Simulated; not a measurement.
Reactions of C2H5FOSi (`C=C[SiH](O)F`).

Gas-phase electronic energies from the program, PBE0-D4/def2-TZVP geometries. CCSD(T)/CBS is the MP2 limit (def2-TZVPP, def2-QZVPP) plus CCSD(T) − MP2 in def2-TZVPP, frozen cores. This one scheme is used for every species. DFT in def2-TZVPP. B3LYP here is the variant with VWN-RPA as its local correlation; programs differ in this. def2 core potentials past Kr. For Ge, I outer-core shells are correlated without core-valence functions, which leaves a few kJ/mol of doubt a bond. Scalar relativity is left out up to krypton. One conformer a species, not always the lowest.

| reaction | B3LYP-D4 (kcal/mol) |
| --- | --- |
| `C=C[SiH](O)F` + `[OH][GeH2][SiH](O)Cl` → `C=C[Si@H](O)[Si@@H](O)Cl` + `[OH][GeH2][F]` | 24.6 |
| `C=C[SiH](O)F` + `BN(C)[SiH3]` → `BN([SiH3])CC=C` + `O[SiH2]F` | 8.3 |
| `C=C[SiH](O)F` + CH₃OH → `C=C[SiH](F)OC` + H₂O | -0.6 |
| `C=C[SiH](O)F` + HI → `C=C[SiH](O)I` + H–F | 15.2 |
| `C=C[SiH](O)F` + `O[SiH3]` → `C=C[SiH](F)O[SiH3]` + H₂O | -5.2 |
| `C=C[SiH](O)F` + H₂S → `O[SiH](F)S` + `C=C` | -13.5 |
| `C=C[SiH](O)F` → `C=CF` + `O[SiH]` | 96.6 |
| `C=C[SiH](O)F` + `O[SiH](O)S` → `O[SiH](O)S[SiH](O)F` + `C=C` | -18.2 |
| `C=C[SiH](O)F` + `F[SiH3]` → `C=C[SiH](F)[SiH2]F` + H₂O | 30.8 |
| `C=C[SiH](O)F` + `C[O][ZnH]` → `CO[SiH](O)F` + `C=[CH][ZnH]` | -13.6 |

Task: Give the CCSD(T)/CBS values in the same order. (Best estimate.)

Result: Computed: 25.8, 8.0, -0.9, 13.3, -5.6, -13.7, 101.3, -17.8, 31.4, -13.7 kcal/mol.

Largest T1 diagnostic: 0.017, for `C[O][ZnH]`.

Wall-clock times of runs on species here (2 to 16 atoms): PBE0-D4/def2-TZVPP single point (27 runs), 0.15 to 8.5 s each on 2 to 4 threads, plus one NVIDIA H100 GPU for 5 of the runs; PBE0-D4/def2-TZVP vibrational analysis (23 runs), 0.8 s to 3.8 min each on 2 to 4 threads, plus one NVIDIA H100 GPU for one of the runs. They ran on various AMD EPYC, Arm Neoverse and Intel Xeon processors (where recorded). Some hosts and some GPUs were shared, and the program was a development build.
